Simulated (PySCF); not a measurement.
Compound: C₆H₄FNO₂.
Numbering: `[O:1]=[N+:2]([O-:3])[c:4]1[cH:5][cH:6][c:7]([F:8])[cH:9][cH:10]1` (hydrogens: H11 on C5; H12 on C6; H13 on C9; H14 on C10)

Computed with PySCF at wB97X-D/pcSseg-2, non-relativistic, on one gas-phase PBE0-D3(BJ)/def2-TZVP geometry that isn't relaxed in the solvent. The solvent is an IEF-PCM continuum (Bondi radii, 1.10 Å for H, scaled by 1.2). The model holds no explicit solvent molecules, cavitation or dispersion.

Gas phase at wB97X-D/pcSseg-2: HOMO -9.92 eV, LUMO -0.86 eV, dipole 3.24 D.

Problem. What does the continuum do to the energy, the frontier levels and the dipole at wB97X-D/pcSseg-2 in chloroform?

Solution. 
```tsv
solvent	ε	E(solvent) − E(gas) (kcal/mol)	polarisation term (kcal/mol)	distortion of the solute (kcal/mol)	HOMO (eV)	LUMO (eV)	dipole (D)
chloroform	4.711	-4.59	-5.10	0.51	-9.69	-0.85	3.90
```

The polarisation term is half the interaction of the solute with the surface charges that it induces; the rest is the cost of distorting the solute's density. The sum is the electrostatic part of solvation alone.

Problem. Which radius a makes the point-dipole formula ΔE = −[(ε − 1)/(2ε + 1)]·μ²/a³ give the value in chloroform, with the gas-phase dipole?

Solution. μ = 1.276 au and |ΔE| = 0.00731 Eh give a = 2.27 Å; the farthest nucleus lies 3.18 Å from the centroid of the nuclei, so such a sphere wouldn't even hold the nuclei. The formula assumes a rigid point dipole at the centre of a sphere.

The values belong to the conformer `[O:1]=[N+:2]([O-:3])[c:4]1[cH:5][cH:6][c:7]([F:8])[cH:9][cH:10]1`: O1–N2–C4–C5 -179°.

Note: wB97X-D ran without an empirical dispersion term, which enters the total energy and its gradient alone.

Cost: of two timed runs behind this (wB97X-D/pcSseg-2 NMR shielding; inputs of 14 atoms), the shorter took 43 s of wall time and the longer 47 s, on 2 threads of AMD EPYC 9R45. The hosts were shared with other jobs, which can slow a run.
